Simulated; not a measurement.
## Relative stability

Two relaxed structures of CH₄B₂O, closed shell (PBE0-D4/def2-TZVP; forces vanish, vibrations not checked).

A:

```xyz
8
angstrom
B -0.6630 1.8381 1.0655
C 0.0894 0.7776 0.7208
B 0.8787 -0.2902 0.3972
O 1.6017 -1.3290 0.0487
H -1.3224 2.7625 1.3635
H -2.5961 -0.0014 -1.9207
H -2.0766 0.1536 -1.4059
H 2.4211 -1.4939 0.5218
```

B:

```
8
angstrom
B 0.0563 -0.6360 -0.4309
C -0.4680 -1.4198 -1.4466
B 0.5701 0.2789 0.8429
O 1.7939 0.8620 0.8487
H -0.1707 0.4238 1.7841
H -1.4607 -1.8582 -1.3858
H 0.0731 -1.6452 -2.3611
H 1.9695 1.3659 1.6470
```

Program: an electronic-structure code. Basis: def2-TZVPP. Cores are frozen in the correlated methods. B3LYP uses VWN-RPA correlation.

Which structure is lower at CCSD(T), and by how much? (Judge from chemistry; the value comes from the calculation.)

Computed: B, by 106.7 kJ/mol (electronic energy, against the other). By their contacts, A is a complex of CH₂B₂O ([BH][C][B][OH]) + H₂ and B is CH₄B₂O ([CH2][B][BH][OH]).

All methods give the same order:

```tsv
method	E(B) − E(A) (kJ/mol)
PBE-D4	-102.4
r2SCAN-D4	-101.8
PBE0-D4	-115.7
B3LYP-D4	-98.5
wB97M-V	-107.1
HF	-118.1
MP2	-86.6
CCSD	-118.3
CCSD(T)	-106.7
```

No T1 diagnostic of these runs exceeds 0.016. The restricted Hartree–Fock reference is unstable towards an unrestricted one at one or more of these structures.

Labels in which every atom is bracketed show which atoms are joined, not bond orders.

For scale, one of the runs: CCSD(T)/def2-TZVPP, 180 basis functions, launched by `dft run in.yaml --threads 2 --pin off --events-out ev --progress --plain --max-ram 4352MiB`. The run took 26 s on 2 CPU threads of an Arm Neoverse V2 (shared host), with 1.8 GiB of host memory at its peak.
